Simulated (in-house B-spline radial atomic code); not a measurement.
Cf is squeezed into an impenetrable sphere of radius R (the orbitals vanish at R). Computed with an all-electron radial atomic-structure program (B-spline basis): Dirac-Hartree-Fock, average of configuration, Fermi nucleus of rms radius 5.84348 fm.

Energies in eV above the free atom in [Rn] 5f10 7s2:

```csv
R (bohr),highest level (eV),[Rn] 5f10 7s2,[Rn] 5f10 6d1 7s1,[Xe] 4f14 5d10 5f10 6s2 6p5 6f1 7s2
9.32,-5.21,0.174,2.976,32.68
5.72,-2.53,4.298,6.521,44.05
5.24,-1.13,6.787,8.49,48.98
4.45,3.3,15.37,15.18,63.75
3.38,22.2,59.25,49.99,125.1
3.24,27.4,72.9,61.06,142.6
2.65,67.7,193.8,162,287.3
2.24,132,429.5,366.5,552.3
1.86,262,1006,883.1,1172
1.35,769,4084,3747,4344
```

(1) Does [Rn] 5f10 6d1 7s1 fall below [Rn] 5f10 7s2 under compression?

(2) Does [Xe] 4f14 5d10 5f10 6s2 6p5 6f1 7s2 fall below [Rn] 5f10 7s2 under compression?

The highest level is first positive in the row R = 4.45 bohr, pushed up by confinement above the zero of the free ion's potential. Each configuration is held fixed and needn't be the lowest in the sphere.

Answers

(1) Yes, between R = 5.24 and 4.45 bohr the order changes (near 4.53 bohr by linear interpolation).

(2) No, it stays above over the whole range.

Time and hardware: 31 timed runs behind this needed 1.1 to 2.6 s of wall time each (median 1.5 s), on one thread (processor not recorded).
